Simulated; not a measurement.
Gas-phase electronic energies from the program, PBE0-D4/def2-TZVP geometries. CBS: MP2 limit from def2 TZ/QZ plus the TZ coupled-cluster correction, frozen cores. This one scheme is used for every species. DFT in def2-TZVPP. Each species was taken in one conformer, which may not be the lowest.

Reaction (redistribution): `CC[Si]O` + `O[Si]Cl` → `O[Si]O` + `CC[Si]Cl`

`CC[Si]O`:

```xyz
10

C    -0.122    0.442    0.887
C    -0.653    0.343   -0.536
Si    0.184   -0.851   -1.775
O     1.397   -1.509   -0.864
H     0.923    0.769    0.906
H    -0.683    1.159    1.492
H    -0.178   -0.519    1.407
H    -1.718    0.066   -0.539
H    -0.640    1.327   -1.029
H     1.491   -1.226    0.052
```

`O[Si]Cl`:

Z-matrix (Å, degrees):
```
O
Si 1 1.637
H 1 0.963 2 120.4
Cl 2 2.110 1 101.3 3 -0.0
```

`O[Si]O`:

```xyz
5

O     0.896   -0.041    1.178
Si    0.831   -0.318   -0.439
O    -0.758    0.086   -0.720
H     0.091    0.268    1.609
H    -1.059    0.006   -1.628
```

`CC[Si]Cl`:

```xyz
9

C    -0.379   -0.867    0.083
C     0.589    0.173   -0.453
Si    0.554    1.990    0.078
Cl   -1.038    1.997    1.434
H    -0.190   -1.853   -0.350
H    -1.413   -0.597   -0.137
H    -0.300   -0.958    1.168
H     1.636   -0.120   -0.269
H     0.541    0.235   -1.554
```

```json
{"level": "BHLYP-D4", "ΔE (eV)": "-0.06"}
{"level": "CAM-B3LYP", "ΔE (eV)": "-0.03"}
```

Question: What does CCSD(T)/CBS give? (Best estimate.)

Answer: The calculation gave: -0.06 eV. The listed levels differ from it by 0.00, 0.03 eV.

Largest T1 diagnostic among the species: 0.015.

From BLYP to BHLYP (50 % exact exchange), in def2-TZVPP and without D4, ΔE moves by −0.04 eV. Leaving LDA and LC-ωPBE aside and taking each functional with its dispersion term where it has one, the values, not all of them listed here, spread over 0.04 eV, from PBE-QIDH to revPBE-D4.

CCSD(T)/CBS has its own doubt, a few kJ/mol and more with outer-core shells, so smaller differences from it don't rank the levels.

Wall times of runs on species here (4 to 10 atoms): revPBE-D4/def2-TZVPP single point (4 runs), 0.6 to 2.8 s each on 2 to 4 threads; PBE-D4/def2-TZVPP single point (4 runs), 0.65 to 3.2 s each on 2 to 4 threads; PBE0-D4/def2-TZVPP single point (4 runs), 0.6 to 3.9 s each on 2 to 4 threads; LC-wPBE/def2-TZVPP single point, 1.7 s on 4 threads; CCSD(T)/def2-TZVPP single point (4 runs), 3.7 to 80 s each on 2 to 4 threads; PBE0-D4/def2-TZVP vibrational analysis (4 runs), 16 s to 2.5 min each on 2 to 4 threads. The processor was Arm Neoverse V2 (where recorded). Some hosts were shared, so the times are rough. The program was a development build.
